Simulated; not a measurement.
Abridged output of a molecular run:

```
Functional definition: HF
1865 factors; integrals over basis functions are off by at most 1.5e-3 eV
mean field evaluation 1: about -59607.7137 eV, gradient 4.2e1 eV
mean field evaluation 2: about -59607.7208 eV, gradient 4.2e1 eV
mean field evaluation 4: about -59612.3872 eV, gradient 5.1e0 eV
mean field evaluation 8: about -59612.4581 eV, gradient 2.6e-1 eV
mean field evaluation 16: about -59612.4464 eV, gradient 1.5e0 eV
mean field -59612.45844624 eV, -2190.7174411237 hartree, gradient 1.7e-6 eV, S^2 0.000000; 0 other end points of the search recorded, 0 dependent functions left out
15 core orbitals not correlated: weight in the atoms' cores, before any rotation towards them, 1.000 or more for the frozen orbitals, at most 0.000 for the correlated occupied ones
reference -59612.45844624 eV, -2190.7174411237 hartree; 26, 26 occupied and 140, 140 virtual orbitals, 1865 factors
second order -31.01101461 eV of doubles, -0.00000000 eV of singles
cycle   1  -31.78603431 eV  change   -7.8e-1 eV  update   1.3e-1
cycle   2  -32.67577337 eV  change   -8.9e-1 eV  update   3.8e-2
cycle   3  -32.86775663 eV  change   -1.9e-1 eV  update   2.1e-2
cycle   4  -32.86113097 eV  change    6.6e-3 eV  update   6.1e-3
cycle   5  -32.86156459 eV  change   -4.3e-4 eV  update   3.2e-3
cycle   6  -32.86033957 eV  change    1.2e-3 eV  update   1.0e-3
cycle   7  -32.85999321 eV  change    3.5e-4 eV  update   4.1e-4
cycle   8  -32.85997550 eV  change    1.8e-5 eV  update   9.9e-5
cycle   9  -32.85998972 eV  change   -1.4e-5 eV  update   3.4e-5
perturbative correction -1.02526759 eV, -0.0376778892 hartree
Total energy: -59646.34370355 eV, -2191.9627013616 hartree
```

Its atoms:

Cartesian coordinates in Å:
```
C -2.096 -1.099 0.671
N -1.093 -0.783 -0.320
C -1.630 -0.845 -1.660
N -0.514 0.466 -0.069
Ga 1.262 0.682 0.334
C 1.823 2.542 0.641
C 2.338 -0.954 0.403
H -1.641 -1.090 1.662
H -2.932 -0.374 0.668
H -2.507 -2.093 0.480
H -0.832 -0.651 -2.377
H -2.433 -0.102 -1.824
H -2.041 -1.840 -1.849
H -1.184 1.232 -0.126
H 0.986 3.236 0.547
H 2.593 2.835 -0.077
H 2.253 2.657 1.639
H 2.728 -1.120 1.410
H 3.196 -0.892 -0.271
H 1.722 -1.808 0.119
```

Q: Which basis set was used?
A. def2-SVPD
B. cc-pV(T+d)Z
C. def2-TZVPP
D. def2-SVP

A: D. It gives 181 functions.

Q: Write the keys of the input that set method, charge and spin (a neutral closed shell needs none for the last two).

A: 
```yaml
correlation: {method: ccsd_t}
```

Wall times of runs on this molecule (20 atoms): CCSD(T)/def2-SVP single point, 4.4 s; CCSD(T)/def2-TZVPP single point, 29 s. They ran on one NVIDIA H100 GPU, with 2 threads (processor not recorded). Some GPUs were shared, so the times are rough. The program was a development build.
